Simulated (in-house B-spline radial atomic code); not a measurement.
The outermost shell (largest non-relativistic mean radius) with and without relativity; Dirac values are averaged over j. Computed with a radial B-spline atomic code at the basis-set limit: non-relativistic Hartree-Fock and Dirac-Hartree-Fock, averages of the configuration (point nuclei without relativity, finite nuclei with it).

```json
{"ion": "Ne4+", "configuration": "[He] 2s2 2p2", "outermost shell": "2s", "radius non-relativistic (bohr)": "0.76643", "radius Dirac (bohr)": "0.76522", "radius change (%)": "-0.15895", "level non-relativistic (eV)": "-143.691", "level Dirac (eV)": "-143.91", "spin-orbit splitting (eV)": "-"}
{"ion": "Hg4+", "configuration": "[Xe] 4f14 5d8", "outermost shell": "5d", "radius non-relativistic (bohr)": "1.3175", "radius Dirac (bohr)": "1.3317", "radius change (%)": "1.0774", "level non-relativistic (eV)": "-66.319", "level Dirac (eV)": "-64.615", "spin-orbit splitting (eV)": "2.2611"}
{"ion": "Mt4+", "configuration": "[Rn] 5f14 6d5", "outermost shell": "6d", "radius non-relativistic (bohr)": "1.6627", "radius Dirac (bohr)": "1.7004", "radius change (%)": "2.2625", "level non-relativistic (eV)": "-54.164", "level Dirac (eV)": "-51.588", "spin-orbit splitting (eV)": "2.6081"}
```

Run times: 6 timed runs behind this took 0.02 to 2.1 s of wall time each (median 0.46 s), on one thread (processor not recorded).
